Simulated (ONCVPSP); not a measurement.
Cutoff test, thallium (Tl), ONCV

- Element: thallium (Tl)
- Generator: ONCVPSP 4.0.1
- Type: optimised norm-conserving Vanderbilt (ONCV)
- Functional: LDA (Perdew-Zunger)
- Relativity: scalar-relativistic
- Frozen core: [Kr] 4d10 4f14
- Valence charge: 21
- Reference configuration: 5s2 5p6 5d10 6s2 6p1
- Partial waves: 5s+6s: rc 1.40 bohr, ncon 4, nbas 8, qcut 10.9 1/bohr, 3 projectors, debl 3.9 Ha; 5p+6p: rc 1.85 bohr, ncon 4, nbas 9, qcut 8.7 1/bohr, 2 projectors; 5d: rc 2.10 bohr, ncon 4, nbas 8, qcut 8.2 1/bohr, 2 projectors, debl 0.4 Ha
- Local potential: polynomial inside 1.35 bohr (lpopt 5, dvloc0 -1 Ha)
- Core correction: Teter function, fcfact 2.5, rcfact 1.1

In the d channel the program set the typed energies aside and used -0.574, 0.250 Ha.

Q: For each optimised wave give the share of its norm inside rc, the residual kinetic energy above qcut (Ha) and the cutoffs (Ha) for errors of 10, 1, 0.1 and 0.01 mHa per electron.

A:

```tsv
wave	norm inside rc	residual KE	10 mHa	1 mHa	0.1 mHa	0.01 mHa
5s	0.954	7.9e-08	30.4	37.9	44.1	49.2
6s	0.074	5.7e-08	26.5	35.8	43.2	49.1
s projector 3	0.069	3.0e-07	29.8	39.0	46.1	52.1
5p	0.981	2.3e-09	14.8	18.9	22.4	25.6
6p	0.059	1.6e-08	10.1	14.0	17.2	20.3
5d	0.893	3.4e-08	17.3	21.8	25.2	28.2
d projector 2	0.050	8.0e-09	12.8	18.1	22.6	26.1
```

The occupied waves need 38 Ha and 44 Ha for 1 and 0.1 mHa. 1 of 4 tests not solved or not reliable.

Timing: the ONCVPSP run behind this took 5.5 s of wall time on one thread (processor not recorded).
